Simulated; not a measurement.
Consider the formal exchange of groups at a Ga–Al bond: `C[SiH2][AlH][GaH2]` + `C=C(O)CO` → `C=C(O)[CH2][GaH2]` + `C[SiH2][AlH][OH]`.

Calculated with an electronic-structure code (gas phase, PBE0-D4/def2-TZVP geometries, no zero-point term in ΔE). CCSD(T)/CBS is the MP2 limit (def2-TZVPP, def2-QZVPP) plus CCSD(T) − MP2 in def2-TZVPP, frozen cores. DFT in def2-TZVPP. B3LYP here is the variant with VWN-RPA as its local correlation; programs differ in this. For Ga outer-core shells are correlated without core-valence functions, which leaves a few kJ/mol of doubt a bond. Scalar relativity is left out up to krypton. One conformer a species, not always the lowest. Close contacts that the SMILES don't draw, and that count in the energies: Ga···O 2.39 Å in `C=C(O)[CH2][GaH2]`.

**Question.** Is it downhill or uphill in electronic energy at CCSD(T)/CBS, and by how much? (Estimate.)

**Answer.** The calculation gave: Downhill: ΔE = -2.16 eV.

**Question.** What do these levels give: PBE-D4, r2SCAN-D4, B3LYP-D4, ωB97X-V, PBE, MP2/def2-TZVPP, SCS-MP2/def2-TZVPP, CCSD(T)/def2-TZVPP, SCS-MP2/def2-QZVPP, HF/CBS(def2), MP2/CBS(def2), CCSD/CBS(def2)? (An estimate is asked.)

**Answer.** The calculation gave: PBE-D4 -1.87, r2SCAN-D4 -2.08, B3LYP-D4 -2.04, ωB97X-V -2.06, PBE -1.83, MP2/def2-TZVPP -2.36, SCS-MP2/def2-TZVPP -2.27, CCSD(T)/def2-TZVPP -2.14, SCS-MP2/def2-QZVPP -2.28, HF/CBS(def2) -2.01, MP2/CBS(def2) -2.38, CCSD/CBS(def2) -2.15 eV.

Largest T1 diagnostic among the species: 0.013.

From PBE to PBE0 (25 % exact exchange), in def2-TZVPP and without D4, ΔE moves by −0.06 eV. In def2-TZVPP, CCSD(T) changes the Hartree–Fock value by −0.14 eV (the triples alone add −0.01 eV) and MP2 changes it by −0.36 eV. The D4 term adds −0.06 eV with B3LYP and −0.03 eV with PBE0; it sums over pairs of atoms, weighted by their polarisabilities, and B3LYP, whose exchange is more repulsive, gets the larger term.

Wall-clock times of runs on species here (11 to 12 atoms): PBE-D4/def2-TZVPP single point (4 runs), 2 to 2.8 s each; r2SCAN-D4/def2-TZVPP single point (4 runs), 3.5 to 4.4 s each; B3LYP-D4/def2-TZVPP single point (4 runs), 3.1 to 5.5 s each; MP2/def2-QZVPP single point (4 runs), 18 to 25 s each; PBE0-D4/def2-TZVP relaxation (4 runs), 25 s to 3 min each; PBE0-D4/def2-TZVP vibrational analysis (3 runs), 2.4 to 2.7 min each. They ran on 2 to 4 threads of various AMD EPYC, Arm Neoverse and Intel Xeon processors. The hosts were shared, so the times are rough. The program was a development build.
